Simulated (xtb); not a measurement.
xtb input (GFN2-xTB):

```bash
xtb mol.xyz --gfn 2 --ohess tight --chrg -1 --uhf 0
```
mol.xyz:
```
9

C      1.29326916    -0.35917488    -0.49816516
C      0.40200363     0.20289487     0.22904823
C     -0.98399524     0.60020254    -0.19255055
O     -1.90067865    -0.13863509     0.57380414
H      1.12432864    -0.58804480    -1.59800073
H      2.29191861    -0.62163118    -0.12617178
H      0.65203237     0.41204792     1.24311233
H     -1.16652379     1.63290402    -0.03298699
H     -1.68171098    -1.07676473     0.48795355
```

Output:

```
           -------------------------------------------------
          |                Calculation Setup                |
           -------------------------------------------------

           -------------------------------------------------
          |                 G F N 2 - x T B                 |
           -------------------------------------------------

        Reference                      10.1021/acs.jctc.8b01176
      * Hamiltonian:
        H0-scaling (s, p, d)           1.850000    2.230000    2.230000
        zeta-weighting                 0.500000
      * Dispersion:
        s8                             2.700000
        a1                             0.520000
        a2                             5.000000
        s9                             5.000000
      * Repulsion:
        kExp                           1.500000    1.000000
        rExp                           1.000000
      * Coulomb:
        alpha                          2.000000
        third order                    shell-resolved
        anisotropic                    true
        a3                             3.000000
        a5                             4.000000
        cn-shift                       1.200000
        cn-exp                         4.000000
        max-rad                        5.000000

          ...................................................
          :                      SETUP                      :
          :.................................................:
          :  # basis functions                  21          :
          :  # atomic orbitals                  21          :
          :  # shells                           13          :
          :  # electrons                        24          :
          :  max. iterations                   250          :
          :  Hamiltonian                  GFN2-xTB          :
          :  restarted?                      false          :
          :  GBSA solvation                  false          :
          :  PC potential                    false          :
          :  electronic temp.          300.0000000     K    :
          :  accuracy                    1.0000000          :
          :  -> integral cutoff          0.2500000E+02      :
          :  -> integral neglect         0.1000000E-07      :
          :  -> SCF convergence          0.1000000E-05 Eh   :
          :  -> wf. convergence          0.1000000E-03 e    :
          :  Broyden damping             0.4000000          :
          :  net charge                         -1          :
          :  unpaired electrons                  0          :
          ...................................................

 iter      E             dE          RMSdq      gap      omega  full diag
   1    -13.1643679 -0.131644E+02  0.542E+00    3.42       0.0  T
   2    -13.2293188 -0.649509E-01  0.295E+00    0.54       1.0  T
   3    -13.2297281 -0.409255E-03  0.179E+00    1.20       1.0  T
   4    -13.2318926 -0.216457E-02  0.619E-01    0.68       1.0  T
   5    -13.2345954 -0.270273E-02  0.132E-01    0.80       1.0  T
   6    -13.2346239 -0.285439E-04  0.728E-02    0.85       1.0  T
[...]
     1   6 C        2   6 C                                       1.3811118 (max)
     2   6 C        3   6 C                                       1.3702596
     1   6 C        5   1 H                                       1.0843760
     1   6 C        6   1 H                                       1.0857985
     2   6 C        7   1 H                                       1.0997587
     3   6 C        8   1 H                                       1.0807287
     4   8 O        9   1 H                                       0.9615663 (min)
Molecule has no symmetry elements
It seems to be the C1 point group

 * 3 distinct bonds (by element types)

   Z      Z             #   av. dist./Å        max./Å        min./Å
   1 H    6 C           4     1.0876654     1.0997587     1.0807287
   6 C    6 C           2     1.3756857     1.3811118     1.3702596
   1 H    8 O           1     0.9615663     0.9615663     0.9615663

           -------------------------------------------------
          |               Frequency Printout                |
           -------------------------------------------------
 projected vibrational frequencies (cm⁻¹)
eigval :       -0.00    -0.00    -0.00     0.00     0.00     0.00
eigval :      199.69   237.94   274.98   347.55   484.75   525.05
eigval :      575.45   902.37   961.21  1016.72  1123.60  1222.69
eigval :     1290.77  1331.08  1481.69  1677.81  2833.55  2957.83
eigval :     2986.94  3031.09  3576.81
 reduced masses (amu)
   1: 11.81   2: 10.73   3: 10.47   4: 13.69   5: 11.57   6:  7.42   7: 10.20   8:  3.22
   9:  8.49  10:  6.27  11:  6.54  12:  7.97  13:  2.85  14:  7.30  15:  4.29  16:  4.91
  17:  5.18  18:  5.08  19:  4.69  20:  4.47  21:  3.94  22: 11.15  23:  1.75  24:  1.88
  25:  1.67  26:  1.81  27:  1.88
 IR intensities (km·mol⁻¹)
   1:  2.45   2: 13.14   3: 10.81   4:  6.97   5: 17.04   6: 14.07   7: 19.43   8: 86.42
   9: 84.93  10:178.49  11:  1.48  12:  8.12  13:  8.87  14:124.45  15: 46.60  16: 76.67
  17:  4.61  18:  8.25  19:132.44  20:134.68  21:  5.42  22:186.56  23:247.27  24:326.62
  25:150.65  26:227.64  27: 11.04
 Raman intensities (Ä⁴*amu⁻¹)
   1:  0.00   2:  0.00   3:  0.00   4:  0.00   5:  0.00   6:  0.00   7:  0.00   8:  0.00
   9:  0.00  10:  0.00  11:  0.00  12:  0.00  13:  0.00  14:  0.00  15:  0.00  16:  0.00
  17:  0.00  18:  0.00  19:  0.00  20:  0.00  21:  0.00  22:  0.00  23:  0.00  24:  0.00
  25:  0.00  26:  0.00  27:  0.00
 output can be read by thermo (or use thermo option).
 writing <g98.out> molden fake output.
 recommended (thermochemical) frequency scaling factor: 1.0
           -------------------------------------------------
          |             Thermodynamic Functions             |
           -------------------------------------------------

c1  symmetry found (for desy threshold:  0.10E+00) used in thermo

          ...................................................
          :                      SETUP                      :
          :.................................................:
          :  # frequencies                          21      :
          :  # imaginary freq.                       0      :
          :  linear?                             false      :
          :  only rotor calc.                    false      :
          :  symmetry                               c1      :
          :  rotational number                       1      :
          :  scaling factor                  1.0000000      :
          :  rotor cutoff                   50.0000000 cm⁻¹ :
          :  imag. cutoff                  -20.0000000 cm⁻¹ :
          :.................................................:

    mode    ω/cm⁻¹     T·S(HO)/kcal·mol⁻¹    T·S(FR)/kcal·mol⁻¹   T·S(vib)
   ------------------------------------------------------------------------
       1    199.69    -0.63683 ( 99.61%)    -0.64605 (  0.39%)    -0.63686
       2    237.94    -0.54210 ( 99.81%)    -0.59418 (  0.19%)    -0.54220
       3    274.98    -0.46651 ( 99.89%)    -0.55135 (  0.11%)    -0.46660
   ------------------------------------------------------------------------

   temp. (K)  partition function   enthalpy   heat capacity  entropy
                                   cal/mol     cal/K/mol   cal/K/mol   J/K/mol
 298.15  VIB   5.30                 1691.222     12.615      8.987
         ROT  0.332E+05              888.752      2.981     23.669
         INT  0.176E+06             2579.974     15.596     32.656
         TR   0.417E+27             1481.254      4.968     38.029
         TOT                        4061.2278    20.5644    70.6854   295.7475

       T/K    H(0)-H(T)+PV         H(T)/Eh          T*S/Eh         G(T)/Eh
Note: The following floating-point exceptions are signalling: IEEE_UNDERFLOW_FLAG IEEE_DENORMAL
normal termination of xtb
   ------------------------------------------------------------------------
    298.15    0.647198E-02    0.726290E-01    0.335849E-01    0.390441E-01
   ------------------------------------------------------------------------

         :::::::::::::::::::::::::::::::::::::::::::::::::::::
         ::                  THERMODYNAMIC                  ::
         :::::::::::::::::::::::::::::::::::::::::::::::::::::
         :: total free energy         -13.083154008721 Eh   ::
         ::.................................................::
         :: total energy              -13.122198098375 Eh   ::
         :: zero point energy           0.066157006406 Eh   ::
         :: G(RRHO) w/o ZPVE           -0.027112916752 Eh   ::
         :: G(RRHO) contrib.            0.039044089654 Eh   ::
         :::::::::::::::::::::::::::::::::::::::::::::::::::::

optimized geometry written to: xtbopt.xyz

           -------------------------------------------------
          | TOTAL ENERGY              -13.122198098375 Eh   |
          | TOTAL ENTHALPY            -13.049569113471 Eh   |
          | TOTAL FREE ENERGY         -13.083154008721 Eh   |
          | GRADIENT NORM               0.000211416205 Eh/α |
          | HOMO-LUMO GAP               3.698751729739 eV   |
           -------------------------------------------------

------------------------------------------------------------------------
------------------------------------------------------------------------
 total:
 SCF:
 ANC optimizer:
 analytical hessian:
```

It need not be the lowest isomer of its formula. Whether it binds its extra electron was not tested at this geometry.
